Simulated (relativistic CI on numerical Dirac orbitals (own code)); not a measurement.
## Line list: Electric-dipole lines, Lr LXXXV

Computed by Dirac-Coulomb-Breit CI, KLI orbitals optimised for each configuration, model QED (radiative potential, 1s self-energy scaled to tabulated hydrogen-like ionisation energies), unscaled Slater integrals (own radial code, finite nucleus).

Configurations in the expansion (outside the closed core [Ne]): 3s²3p⁶3d, 3s²3p⁵3d², 3s3p⁶3d², 3s²3p⁶4s, 3s²3p⁶4p, 3s²3p⁶4d, 3s²3p⁵3d4s, 3s²3p⁶4f, 3s²3p⁵3d4p, 3p⁶3d³, 3p⁵3d⁴, 3p⁵3d³4s. Double excitations out of closed p, d and f shells are left out; levels of such configurations are missing from the list, as are those of other unlisted configurations, and high levels can miss mixing partners. These lack a partner that the ground configuration has and come out too high: 3s²3p⁵3d4p.

| λ vac (nm) | Lower | Upper | A (s⁻¹) | gf | Branching (%) |
| --- | --- | --- | --- | --- | --- |
| 0.21389 | 3s²3p⁶3d ²D3/2 [1] | 3s²3p⁶4f ²F°5/2 [119] | 8.81e+14 | 3.63e+00 | 93.8 |
| 0.22561 | 3s²3p⁶3d ²D5/2 [2] | 3s²3p⁶4f ²F°7/2 [120] | 8.92e+14 | 5.45e+00 | 100.0 |
| 0.25271 | 3s²3p⁶3d ²D5/2 [2] | 3s²3p⁵3d4s ²P°3/2 [87] | 1.52e+14 | 5.83e-01 | 99.4 |
| 0.25426 | 3s²3p⁶3d ²D5/2 [2] | 3s²3p⁵3d4s ²D°5/2 [85] | 1.35e+14 | 7.84e-01 | 99.6 |
| 0.25480 | 3s²3p⁶3d ²D3/2 [1] | 3s²3p⁵3d4s ²D°3/2 [72] | 1.67e+14 | 6.52e-01 | 99.7 |
| 0.25493 | 3s²3p⁶3d ²D3/2 [1] | 3s²3p⁵3d4s ²F°5/2 [71] | 9.87e+13 | 5.77e-01 | 99.5 |
| 0.25529 | 3s²3p⁶3d ²D3/2 [1] | 3s²3p⁵3d4s ²F°5/2 [70] | 8.27e+13 | 4.85e-01 | 99.5 |
| 0.25531 | 3s²3p⁶3d ²D3/2 [1] | 3s²3p⁵3d4s ²P°1/2 [69] | 1.40e+14 | 2.73e-01 | 99.6 |
| 0.25556 | 3s²3p⁶3d ²D5/2 [2] | 3s²3p⁵3d4s ²F°7/2 [81] | 1.40e+14 | 1.10e+00 | 99.6 |
| 0.54120 | 3s²3p⁶3d ²D3/2 [1] | 3s²3p⁵3d² ²D°3/2 [34] | 1.02e+14 | 1.79e+00 | 99.9 |
| 0.54221 | 3s²3p⁶3d ²D5/2 [2] | 3s²3p⁵3d² ²P°3/2 [44] | 6.73e+13 | 1.19e+00 | 99.9 |
| 0.54222 | 3s²3p⁶3d ²D3/2 [1] | 3s²3p⁵3d² ²P°1/2 [33] | 5.11e+13 | 4.51e-01 | 99.9 |
| 0.54456 | 3s²3p⁶3d ²D5/2 [2] | 3s²3p⁵3d² ²F°7/2 [43] | 6.21e+13 | 2.21e+00 | 99.9 |
| 0.54605 | 3s²3p⁶3d ²D5/2 [2] | 3s²3p⁵3d² ²D°5/2 [42] | 6.53e+13 | 1.75e+00 | 99.9 |
| 0.55919 | 3s²3p⁶3d ²D3/2 [1] | 3s²3p⁵3d² ⁴G°5/2 [32] | 1.56e+13 | 4.39e-01 | 99.6 |
| 0.55935 | 3s²3p⁵3d² ²G°7/2 [14] | 3s3p⁶3d² ²F5/2 [54] | 3.71e+13 | 1.04e+00 | 33.7 |
| 0.55983 | 3s²3p⁵3d² ⁴D°5/2 [8] | 3s3p⁶3d² ⁴F5/2 [51] | 2.10e+13 | 5.93e-01 | 19.2 |
| 0.55998 | 3s²3p⁵3d² ²H°11/2 [12] | 3s3p⁶3d² ²G9/2 [53] | 6.71e+13 | 3.16e+00 | 60.7 |
| 0.56108 | 3s²3p⁵3d² ⁴F°5/2 [5] | 3s3p⁶3d² ⁴F5/2 [41] | 2.93e+13 | 8.31e-01 | 26.4 |
| 0.56133 | 3s²3p⁵3d² ²G°7/2 [6] | 3s3p⁶3d² ⁴F5/2 [41] | 7.38e+13 | 2.09e+00 | 66.5 |
| 0.56137 | 3s²3p⁵3d² ⁴D°5/2 [17] | 3s3p⁶3d² ²P3/2 [57] | 4.85e+13 | 9.16e-01 | 44.1 |
| 0.56172 | 3s²3p⁵3d² ⁴G°11/2 [23] | 3s3p⁶3d² ⁴F9/2 [59] | 6.65e+13 | 3.15e+00 | 60.6 |
| 0.56188 | 3s²3p⁵3d² ²G°7/2 [16] | 3s3p⁶3d² ²G7/2 [56] | 2.16e+13 | 8.19e-01 | 19.8 |
| 0.56197 | 3s²3p⁵3d² ²F°7/2 [26] | 3s3p⁶3d² ²D5/2 [60] | 6.43e+13 | 1.83e+00 | 58.7 |
| 0.56228 | 3s²3p⁵3d² ⁴G°9/2 [9] | 3s3p⁶3d² ⁴F7/2 [50] | 6.59e+13 | 2.50e+00 | 59.8 |
| 0.56232 | 3s²3p⁵3d² ⁴D°3/2 [3] | 3s3p⁶3d² ⁴F3/2 [40] | 4.15e+13 | 7.86e-01 | 37.7 |
| 0.56269 | 3s²3p⁵3d² ⁴F°7/2 [10] | 3s3p⁶3d² ⁴F5/2 [51] | 4.39e+13 | 1.25e+00 | 40.1 |
| 0.56306 | 3s²3p⁵3d² ²P°3/2 [7] | 3s3p⁶3d² ⁴P1/2 [45] | 1.03e+14 | 9.80e-01 | 93.3 |
| 0.56352 | 3s²3p⁵3d² ²G°9/2 [18] | 3s3p⁶3d² ²G7/2 [56] | 2.87e+13 | 1.09e+00 | 26.2 |
| 0.56404 | 3s²3p⁵3d² ⁴F°7/2 [10] | 3s3p⁶3d² ⁴F7/2 [50] | 2.11e+13 | 8.07e-01 | 19.2 |
| 0.56436 | 3s²3p⁵3d² ⁴D°1/2 [4] | 3s3p⁶3d² ⁴F3/2 [40] | 2.70e+13 | 5.16e-01 | 24.6 |
| 0.56503 | 3s²3p⁵3d² ⁴F°5/2 [5] | 3s3p⁶3d² ⁴F3/2 [40] | 3.83e+13 | 7.33e-01 | 34.9 |
| 0.56604 | 3s²3p⁵3d² ⁴F°9/2 [25] | 3s3p⁶3d² ⁴F9/2 [59] | 3.21e+13 | 1.54e+00 | 29.2 |
| 0.56715 | 3s²3p⁵3d² ²G°9/2 [18] | 3s3p⁶3d² ²G9/2 [53] | 3.11e+13 | 1.50e+00 | 28.1 |
| 0.56763 | 3s²3p⁵3d² ²F°7/2 [28] | 3s3p⁶3d² ²F7/2 [61] | 3.45e+13 | 1.33e+00 | 31.7 |
| 0.57367 | 3s²3p⁵3d² ²F°5/2 [21] | 3s3p⁶3d² ²G7/2 [56] | 3.19e+13 | 1.26e+00 | 29.2 |
| 1.4509 | 3s²3p⁵3d4s ⁴D°7/2 [84] | 3s²3p⁵3d4p ⁴F9/2 [154] | 1.13e+13 | 3.58e+00 | 36.2 |
| 1.4528 | 3s²3p⁵3d4s ²F°7/2 [68] | 3s²3p⁵3d4p ²G9/2 [112] | 1.15e+13 | 3.65e+00 | 20.8 |
| 1.4551 | 3s²3p⁵3d4s ⁴F°9/2 [80] | 3s²3p⁵3d4p ⁴G11/2 [142] | 1.15e+13 | 4.38e+00 | 39.1 |
| 1.4811 | 3s²3p⁶3d ²D3/2 [1] | 3s²3p⁵3d² ²P°1/2 [22] | 6.16e+12 | 4.05e-01 | 100.0 |
| 1.4873 | 3s²3p⁶3d ²D5/2 [2] | 3s²3p⁵3d² ²P°3/2 [31] | 5.33e+12 | 7.07e-01 | 100.0 |
| 1.4918 | 3s²3p⁶3d ²D5/2 [2] | 3s²3p⁵3d² ²D°5/2 [30] | 6.80e+12 | 1.36e+00 | 99.6 |
| 1.4965 | 3s²3p⁶3d ²D3/2 [1] | 3s²3p⁵3d² ²F°5/2 [21] | 5.76e+12 | 1.16e+00 | 99.6 |
| 1.5101 | 3s²3p⁶3d ²D3/2 [1] | 3s²3p⁵3d² ²D°3/2 [20] | 5.15e+12 | 7.05e-01 | 99.9 |
| 1.5496 | 3s²3p⁶3d ²D5/2 [2] | 3s²3p⁵3d² ²F°7/2 [28] | 1.90e+12 | 5.48e-01 | 100.0 |

Terms are leading LS components. Brackets give the number of a level in order of energy, since labels repeat. The list gives strong lines, with weight on those to low levels, without lines whose two gauges differ by over a factor of 2.5, among the lowest 200 of 570 levels, so that lines to higher ones, which can be the strongest, are missing. Levels whose partners in the same complex of configurations lie outside the list can be far off, and so can their lines. Rates are taken at the computed energies, electric ones in the length gauge.

At this charge energies of transitions that change n are usually good to better than 1 %, and those within a shell (Δn = 0) to a few per cent.

LS names give the leading component of a level, which can be under half, so a name can repeat, a term be missing and a line seem to break the LS rules.

Cost: the calculation behind this took 0.92 s of wall time on one thread of Arm Neoverse N1. The host was shared with other jobs, which can slow a run.
